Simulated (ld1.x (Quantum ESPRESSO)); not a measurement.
Logarithmic derivatives: Th, PAW

```json
{"Element": "thorium", "Generator": "ld1.x (Quantum ESPRESSO) 7.5", "Type": "PAW", "Functional": "PBE", "Relativity": "scalar-relativistic", "Frozen core": "[Xe] 4f14 5d10", "Valence charge": "12", "Reference configuration": "5f0 6s2 6p6 6d2 7s2 7p0", "Partial waves": "6s (bound): rcut 2.40, rcutus 3.10 bohr; 7s (bound): rcut 2.40, rcutus 3.10 bohr; 6p (bound): rcut 2.45, rcutus 3.35 bohr; 7p (bound, empty): rcut 2.45, rcutus 3.35 bohr; 6d (bound): rcut 3.15, rcutus 3.75 bohr; 6d channel at 0.2 Ry: rcut 3.15, rcutus 3.75 bohr; 5f (bound, empty): rcut 1.70, rcutus 2.10 bohr; 5f channel at 0.3 Ry: rcut 1.70, rcutus 2.10 bohr", "Local potential": "all-electron potential smoothed inside 1.90 bohr (lloc = -1)", "Core correction": "a·sin(br)/r model core, default radius (ld1.x builds one for every PAW set, though the input has nlcc=.false.)", "Augmentation charge": "BESSEL, radius 1.65 bohr"}
```

The phase is arctan(r·u′/u) with u = r·R(r), unwrapped; energies in Ry, scanned from -5 to 5 Ry. A pole is an energy at which the radial function vanishes at the test radius. The pseudo phase is shifted by a multiple of π to meet the all-electron one at the reference energy, and phase errors are pseudo minus all-electron; the curves can meet again beyond the range given. Levels narrower than the energy grid can be missing from the lists of poles. n/a: not evaluated, since a narrow level or a reset projector energy made the automatic matching unsafe.

Q: For each channel, where are the poles, and over which energies does the pseudopotential scatter like the atom?

A:

```json
{"channel": "s", "radius (bohr)": "4.03", "reference energy (Ry)": "-0.32", "poles, all-electron": "0.54, 4.61", "poles, pseudo": "-2.49, 0.60", "unbroken range about the reference energy with phases within 0.05 rad": "n/a", "phase error 1 Ry above the reference energy (rad)": "n/a"}
{"channel": "p", "radius (bohr)": "4.03", "reference energy (Ry)": "-0.09", "poles, all-electron": "-1.68, 1.50", "poles, pseudo": "-1.68, -1.58, 1.00, 4.53", "unbroken range about the reference energy with phases within 0.05 rad": "-1.4 to 0.1", "phase error 1 Ry above the reference energy (rad)": "-0.102"}
{"channel": "d", "radius (bohr)": "4.03", "reference energy (Ry)": "-0.23", "poles, all-electron": "0.08, 3.10", "poles, pseudo": "0.08, 1.07, 3.58", "unbroken range about the reference energy with phases within 0.05 rad": "below 0.9", "phase error 1 Ry above the reference energy (rad)": "-0.009"}
{"channel": "f", "radius (bohr)": "4.03", "reference energy (Ry)": "-0.28", "poles, all-electron": "-0.25, 2.02", "poles, pseudo": "-0.25, 2.02", "unbroken range about the reference energy with phases within 0.05 rad": "below 3.5", "phase error 1 Ry above the reference energy (rad)": "-0.000"}
```

Note: ghost state, extra bound levels that the all-electron valence spectrum of the same l lacks: s at -34.0 eV (p not tested). A true bound ghost makes a file unfit for plane-wave use. Its overlap operator is not positive definite in a basis up to 400 Ry (lowest eigenvalue p -0.26), so the file is unfit for use: the generalised eigenproblem breaks down once the basis is large enough, and its test numbers describe a broken file.

Phases in the f channel:

```csv
E (Ry),all-electron,pseudo
-5.00,1.462,1.462
-4.74,1.460,1.460
-4.48,1.457,1.457
-4.22,1.453,1.453
-3.96,1.450,1.450
-3.70,1.446,1.446
-3.44,1.442,1.442
-3.18,1.437,1.437
-2.92,1.431,1.431
-2.66,1.425,1.425
-2.40,1.418,1.418
-2.14,1.410,1.410
-1.88,1.401,1.401
-1.62,1.389,1.389
-1.36,1.375,1.375
-1.10,1.356,1.356
-0.84,1.329,1.329
-0.58,1.280,1.280
-0.32,0.668,0.669
-0.06,-1.831,-1.831
0.20,-1.949,-1.949
0.46,-2.139,-2.139
0.72,-2.675,-2.675
0.98,-3.851,-3.851
1.24,-4.375,-4.375
1.50,-4.557,-4.557
1.76,-4.651,-4.651
2.02,-4.713,-4.713
2.28,-4.765,-4.764
2.54,-4.817,-4.816
2.80,-4.882,-4.881
3.06,-4.989,-4.985
3.32,-5.246,-5.232
3.58,-6.299,-6.226
3.84,-7.346,-7.320
4.10,-7.599,-7.589
4.36,-7.699,-7.693
4.62,-7.755,-7.750
4.88,-7.792,-7.787
```

The run behind this took 2.9 s of wall time on one thread (processor not recorded).
